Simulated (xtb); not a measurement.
CH$_{2}$F$_{3}$O$_{3}$S, doublet, geometry from GFN2-xTB of the parent state (a state made from the parent by changing its charge; the spin is typed, not shown lowest); GFN0-xTB run with xtb.

Input for xtb:
```
$ xtb mol.xyz --gfn 0 --chrg 0 --uhf 1 --json

# file mol.xyz
10

O     -1.15882728    -1.43604996     0.61183593
S     -0.68826019    -0.12337787     0.50901837
O     -1.07012657     0.95605984     1.31157998
O     -1.45627572     0.39805813    -1.17618158
C      1.07298322     0.02300737    -0.21466495
F      1.91728231    -0.28227785     0.72194299
F      1.18697518     1.26112861    -0.60956704
F      1.11009269    -0.81226390    -1.21607936
H     -1.96513327    -0.27541015    -1.67610407
H     -1.90791815     1.26758606    -1.22474418
```

Output, abridged:

```
   ID    Z sym.   atoms
    1    8 O      1, 3, 4
    2   16 S      2
    3    6 C      5
    4    9 F      6-8
    5    1 H      9, 10

           -------------------------------------------------
          |                Calculation Setup                |
           -------------------------------------------------

           -------------------------------------------------
          |                 G F N 0 - x T B                 |
           -------------------------------------------------

          ...................................................
          :                      SETUP                      :
          :.................................................:
          :  # basis functions                  42          :
          :  # atomic orbitals                  41          :
          :  # shells                           21          :
          :  # electrons                        51          :
          :  electronic temp.          300.0000000     K    :
          :  accuracy                    1.0000000          :
          :  -> integral cutoff          0.2500000E+02      :
          :  -> integral neglect         0.1000000E-07      :
          ...................................................

         :::::::::::::::::::::::::::::::::::::::::::::::::::::
         ::                     SUMMARY                     ::
         :::::::::::::::::::::::::::::::::::::::::::::::::::::
         :: total energy             -27.692871599571 Eh    ::
         :: gradient norm              0.131178474450 Eh/a0 ::
         :: HOMO-LUMO gap              1.154125329604 eV    ::
         ::.................................................::
         :: H0 energy                -27.629960338711 Eh    ::
         :: repulsion energy           0.149761134294 Eh    ::
         :: electrostat energy        -0.177958121421 Eh    ::
         :: -> Gsolv                   0.000000000000 Eh    ::
         ::    -> Gsasa                0.000000000000 Eh    ::
         ::    -> Gshift               0.000000000000 Eh    ::
         :: dispersion energy         -0.003345486696 Eh    ::
         :: short-range corr.         -0.031368787038 Eh    ::
         :: add. restraining           0.000000000000 Eh    ::
         :: total charge               0.000000000000 e     ::
         :::::::::::::::::::::::::::::::::::::::::::::::::::::

           -------------------------------------------------
          |                Property Printout                |
           -------------------------------------------------

    * Orbital Energies and Occupations

         #    Occupation            Energy/Eh            Energy/eV
      -------------------------------------------------------------
         1        2.0000           -0.8332422             -22.6737
       ...           ...                  ...                  ...
        14        2.0000           -0.4829098             -13.1406
        15        2.0000           -0.4753181             -12.9341
        16        2.0000           -0.4675753             -12.7234
        17        2.0000           -0.4479535             -12.1894
        18        2.0000           -0.4424084             -12.0385
        19        2.0000           -0.4423353             -12.0366
        20        2.0000           -0.4363869             -11.8747
        21        2.0000           -0.4361001             -11.8669
        22        2.0000           -0.4355834             -11.8528
        23        2.0000           -0.4347891             -11.8312
        24        2.0000           -0.4288828             -11.6705
        25        2.0000           -0.3994078             -10.8684
        26        1.0000           -0.2460009              -6.6940 (HOMO)
        27                         -0.2035875              -5.5399 (LUMO)
        28                         -0.1553786              -4.2281
        29                         -0.0959739              -2.6116
        30                         -0.0698729              -1.9013
        31                         -0.0605023              -1.6464
        32                          0.0493752               1.3436
        33                          0.0821269               2.2348
        34                          0.1171955               3.1891
        35                          0.2135919               5.8121
        36                          0.2226584               6.0588
        37                          0.2281927               6.2094
       ...                                ...                  ...
        41                          1.0117223              27.5304
      -------------------------------------------------------------
                  HL-Gap            0.0424133 Eh            1.1541 eV
             Fermi-level            0.0000000 Eh            0.0000 eV

     #   Z          covCN         q      C6AA      α(0)
     1   8 O        0.860    -0.456    22.765     6.402
     2  16 S        3.535     0.831   109.587    17.650
     3   8 O        0.860    -0.456    22.765     6.402
     4   8 O        2.386    -0.566    24.102     6.645
     5   6 C        3.309     0.675    16.344     6.450
     6   9 F        0.809    -0.235    11.647     3.931
     7   9 F        0.818    -0.235    11.649     3.931
     8   9 F        0.818    -0.235    11.649     3.931
     9   1 H        0.803     0.339     0.616     1.233
    10   1 H        0.803     0.339     0.616     1.233

 Mol. C6AA /au·bohr⁶  :       1630.495294
 Mol. C8AA /au·bohr⁸  :      42301.516467
 Mol. α(0) /au        :         57.809275

Wiberg/Mayer (AO) data.
largest (>0.10) Wiberg bond orders for each atom

 ---------------------------------------------------------------------------
     #   Z sym  total        # sym  WBO       # sym  WBO       # sym  WBO
 ---------------------------------------------------------------------------
     1   8 O    2.147 --     2 S    1.773     3 O    0.153
     2  16 S    4.903 --     3 O    1.773     1 O    1.773     5 C    0.627
                             4 O    0.462
     3   8 O    2.147 --     2 S    1.773     1 O    0.153
     4   8 O    2.489 --     9 H    0.940    10 H    0.940     2 S    0.462
     5   6 C    3.690 --     6 F    0.940     8 F    0.939     7 F    0.939
                             2 S    0.627
     6   9 F    1.063 --     5 C    0.940
     7   9 F    1.063 --     5 C    0.939
     8   9 F    1.063 --     5 C    0.939
     9   1 H    1.165 --     4 O    0.940
    10   1 H    1.165 --     4 O    0.940
 ---------------------------------------------------------------------------

Topologies differ in total number of bonds
Writing topology from bond orders to xtbtopo.mol

 dipole moment from electron density (au)
     X       Y       Z
   0.5611   0.1965  -0.7427  total (Debye):    2.418

           -------------------------------------------------
          | TOTAL ENERGY              -27.692871599571 Eh   |
          | GRADIENT NORM               0.131178474450 Eh/α |
          | HOMO-LUMO GAP               1.154125329604 eV   |
           -------------------------------------------------

normal termination of xtb
```
